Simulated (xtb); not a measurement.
xtb was given this input:
```
$ xtb mol.xyz --gfn 0 --chrg -1 --uhf 1 --gbsa water --json

# file mol.xyz
6

Cl    -1.64291971    -1.65347614    -0.11748101
B     -0.77888530    -0.07509813    -0.06334697
Cl    -1.92412213     1.30955110    -0.17262753
B      0.77888530     0.07509813     0.06334697
Cl     1.92412213    -1.30955110     0.17262753
Cl     1.64291971     1.65347614     0.11748101
```

Task: What is the computed partial charges in atom order (GFN0-xTB with GBSA(water) (xtb))?

Result: Cl1 -0.27, B2 0.05, Cl3 -0.27, B4 0.05, Cl5 -0.27, Cl6 -0.27

Task: Estimate the total energy that GFN0-xTB with GBSA(water) returns for this input.

Result: -42.653076 Ry. The run reports a solvation free energy of zero, which is unphysical for an anion in water, so this total isn't a reliable solvated energy.
